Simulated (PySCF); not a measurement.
Does the answer move with the share of exact exchange?

Species: C4H2F4.
InChI=1S/C4H2F4/c5-3-1-2(3)4(6,7)8/h1,3H/t3-/m0/s1

Torsions of this conformer, `[F:1][C@H:2]1[CH:3]=[C:4]1[C:5]([F:6])([F:7])[F:8]`: C3–C4–C5–F6 -5°.

PySCF, def2-SVPD basis, density fitting, gas phase, PBE0-D3(BJ)/def2-SVP geometry; singlet excitations by full TDDFT with frozen cores, triplets by Tamm–Dancoff TDDFT and ionisation energies by ΔSCF, from the lowest of the holes tried. One functional is left out:

| functional | exact exchange (%) | HOMO energy (eV) | LUMO energy (eV) | lowest singlet excitation (eV) | lowest triplet excitation (eV) | dipole moment (D) | mean polarisability (au) | vertical ionisation energy (eV) |
| --- | --- | --- | --- | --- | --- | --- | --- | --- |
| LDA | 0 | -7.83 | -2.70 | 5.32 | 4.85 | 2.410 | 50.4 | 11.36 |
| PBE | 0 | -7.63 | -2.40 | 5.40 | 4.65 | 2.335 | 50.3 | 11.11 |
| B3LYP | 20 | -8.98 | -1.60 | 5.94 | 4.65 | 2.513 | 48.4 | 11.59 |
| BHandHLYP | 50 | -10.38 | -0.21 | 6.57 | 4.53 | 2.675 | 46.3 | 11.56 |

Predict the row of PBE0 (25 % exact exchange) by straight lines through the other rows, and check it.

```
                       property   line  computed  computed − line  B3LYP (20 %), for comparison
               HOMO energy (eV)  -9.10     -9.21            -0.11                         -8.98
               LUMO energy (eV)  -1.38     -1.35            +0.03                         -1.60
 lowest singlet excitation (eV)   5.99      6.04            +0.05                          5.94
 lowest triplet excitation (eV)   4.64      4.58            -0.06                          4.65
              dipole moment (D)  2.529     2.496           -0.033                         2.513
       mean polarisability (au)   48.2      47.8             -0.4                          48.4
vertical ionisation energy (eV)  11.46     11.60            +0.14                         11.59
```

Wall times with 10 atoms in the input: TDDFT BHandHLYP/def2-SVPD, 75 s; TDDFT LDA/def2-SVPD, 1.9 min; TDDFT PBE0/def2-SVPD, 2.1 min; TDDFT B3LYP/def2-SVPD, 2.7 min; TDDFT PBE/def2-SVPD, 2.8 min. They ran on one thread of Arm Neoverse V1. Each time covers all that its run computed. The hosts were shared with other jobs, which can slow a run.
